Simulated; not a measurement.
Lv I, configuration [Rn] 5f13 6d10 7s1 7p6 (a chosen configuration; the ground configuration is not known). All-electron calculation, scalar-relativistic Kohn-Sham, PBEsol, spin-polarised, spherical densities, point nucleus; open shells are filled with parallel spins first (spin-orbit coupling, left out, can overturn this in heavy ions). Program: a radial shooting solver on a logarithmic mesh with Libxc functionals.

Unscreened Slater integrals over Kohn-Sham orbitals (hartree). They are taken over the spin-up orbitals.

| integral | value |
|---|---|
| F0(7p,7p) | 0.32697 |
| F2(7p,7p) | 0.17749 |
| F0(7p,7s) | 0.37864 |
| G1(7p,7s) | 0.17819 |
| F0(7p,6d) | 0.40025 |
| F2(7p,6d) | 0.13768 |
| G1(7p,6d) | 0.053542 |
| G3(7p,6d) | 0.045041 |
| F0(7p,6p) | 0.41226 |
| F2(7p,6p) | 0.10384 |
| G0(7p,6p) | 0.015420 |
| G2(7p,6p) | 0.021779 |
| F0(7s,7s) | 0.48479 |
| F0(7s,6d) | 0.54569 |
| G2(7s,6d) | 0.18066 |
| F0(7s,6p) | 0.57855 |
| G1(7s,6p) | 0.077582 |
| F0(6d,6d) | 0.66587 |
| F2(6d,6d) | 0.35957 |
| F4(6d,6d) | 0.24476 |
| F0(6d,6p) | 0.74304 |
| F2(6d,6p) | 0.37900 |
| G1(6d,6p) | 0.43521 |
| G3(6d,6p) | 0.27700 |
| F0(6p,6p) | 0.86797 |
| F2(6p,6p) | 0.47658 |

The calculation behind this took 0.48 s on one thread (processor not recorded).
